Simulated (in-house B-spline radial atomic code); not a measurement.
Spin-orbit splittings of orbital energies (j = l + 1/2 less j = l - 1/2) and ratios of mean radii (lower j over upper j) along the 58-electron series, configuration [Kr] 4d10 4f12. Computed with a radial B-spline atomic code at the basis-set limit: Dirac-Hartree-Fock, average of the configuration, finite nuclei.

For ions that NIST doesn't list, the configuration is carried over from the isoelectronic series.

| ion | Z | splitting of 4p (eV) | radius ratio of 4p | splitting of 4f (eV) | radius ratio of 4f | splitting of 3d (eV) | radius ratio of 3d |
| --- | --- | --- | --- | --- | --- | --- | --- |
| Fm42+ | 100 | 401.85 | 0.88884 | 20.937 | 0.98463 | 267.72 | 0.95452 |
| Md43+ | 101 | 426.35 | 0.88619 | 22.222 | 0.98433 | 280.5 | 0.95356 |
| No44+ | 102 | 452.18 | 0.88347 | 23.563 | 0.98403 | 293.74 | 0.9526 |
| Lr45+ | 103 | ? | ? | ? | ? | ? | ? |
| Rf46+ | 104 | 508.12 | 0.87781 | 26.421 | 0.98341 | 321.66 | 0.95063 |
| Db47+ | 105 | 538.4 | 0.87486 | 27.94 | 0.9831 | 336.37 | 0.94963 |
| Sg48+ | 106 | ? | ? | ? | ? | ? | ? |
| Bh49+ | 107 | 604.02 | 0.86873 | 31.168 | 0.98245 | 367.34 | 0.9476 |

Problem. Fill in the row of Lr45+.

Solution. splitting of 4p (eV): 479.4; radius ratio of 4p: 0.88067; splitting of 4f (eV): 24.962; radius ratio of 4f: 0.98372; splitting of 3d (eV): 307.45; radius ratio of 3d: 0.95162.

Problem. Fill in the row of Sg48+.

Solution. splitting of 4p (eV): 570.34; radius ratio of 4p: 0.87184; splitting of 4f (eV): 29.522; radius ratio of 4f: 0.98278; splitting of 3d (eV): 351.59; radius ratio of 3d: 0.94862.

Problem. With what power of Z does the column «splitting of 4p (eV)» change over this range?

Solution. A fit of the logarithm of its size against log Z from Z = 100 to 107 has slope 6.02. An unscreened hydrogenic electron would give 4 at low Z; screening makes the apparent power larger near the neutral end, and relativity raises it again at high Z.

Run times: 8 timed runs behind this needed 0.56 to 1.4 s of wall time each (median 0.8 s), on one thread (processor not recorded).
